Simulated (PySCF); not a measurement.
Magnetic shielding above rings: a mixed set.

NICS = −σ at a ghost point: NICS(0) at the centroid of the ring atoms, NICS(1) 1 Å to either side along the normal of their mean plane, zz for the tensor component along that normal. Level: GIAO PBE0/pcSseg-1 (PySCF, non-relativistic, gas phase) on the GFN2-xTB geometries, one conformer each. Atom numbers follow the mapped SMILES.

Task: Order these rings by mean NICS(1)zz, lowest (most negative) first (ppm).
A. ring C4–C5–C6–C7–S10 in `[CH3:1][S@@:2](=[O:3])[c:4]1[cH:5][cH:6][c:7]([C:8]#[N:9])[s:10]1`
B. ring C4–S5–C6–C7–C8–S9 in `[N:1]#[C:2][CH2:3][CH:4]1[S:5][CH2:6][CH2:7][CH2:8][S:9]1`
C. ring C3–N4–N5–C6–O11 in `[O:1]=[CH:2][c:3]1[n:4][n:5][c:6]([C:7]([F:8])([F:9])[F:10])[o:11]1`
D. ring C4–C5–Si7–C10 in `[CH3:1][CH2:2][O:3][C:4]1=[C:5]([F:6])[Si@@H:7]([O:8][CH3:9])[CH2:10]1`
E. ring C2–C3–P5 in `[CH3:1][C:2]1=[C:3]([F:4])[P@:5]1(=[O:6])[CH2:7][CH:8]([CH3:9])[CH3:10]`
F. ring N2–C3–C4–C5–C6 in `[CH3:1][N:2]1[CH2:3][CH2:4][CH2:5][CH2:6]1`
G. ring C1–C2–C3–N4–C5–C6 in `[CH2:1]1[CH2:2][CH2:3][NH:4][CH2:5][CH2:6]1`

Result: C (-28.1), A (-23.9), E (-6.9), F (-4.5), D (-0.9), G (3.4), B (4.7).

```csv
SMILES,ring,NICS(0),NICS(1),NICS(1)zz,HOMA,rms pucker (Å),ring atoms with four or more neighbours
O=Cc1nnc(C(F)(F)F)o1,5-membered ring with 2 N and O; formal bonds all aromatic,-10.7,-11.4,-28.1,0.57,0.00,0
C[S@@](=O)c1ccc(C#N)s1,5-membered ring with S; formal bonds all aromatic,-12.1,-10.8,-23.9,0.82,0.01,0
CC1=C(F)[P@]1(=O)CC(C)C,"3-membered ring with P; formal bonds 1 double, 2 single",-20.2,-7.0,-6.9,–,0.00,1
CN1CCCC1,5-membered ring with N; formal bonds all single,-7.7,-4.3,-4.5,–,0.18,4
CCOC1=C(F)[Si@@H](OC)C1,"4-membered ring with Si; formal bonds 1 double, 3 single",-13.1,-4.6,-0.9,–,0.02,2
C1CCNCC1,6-membered ring with N; formal bonds all single,-0.7,-1.6,3.4,–,0.23,5
N#CCC1SCCCS1,6-membered ring with 2 S; formal bonds all single,-2.6,-1.9,4.7,–,0.32,4
```

NICS(0) gives another order. The isotropic NICS(1) gives another order. HOMA uses Krygowski's 1993 parameters; it is left out where a ring has a four-coordinate atom, a triple bond, no multiple bond or a kind of bond without parameters. NICS(1) and NICS(1)zz are means over the two faces.

Time and hardware: 7 timed runs behind this (PBE0/pcSseg-1 NMR shielding; inputs of 12 to 22 atoms) needed 18 s to 2.6 min of wall time each (median 39 s), on one thread of various Arm Neoverse and Intel Xeon processors (where recorded). Some machines were shared with other jobs.
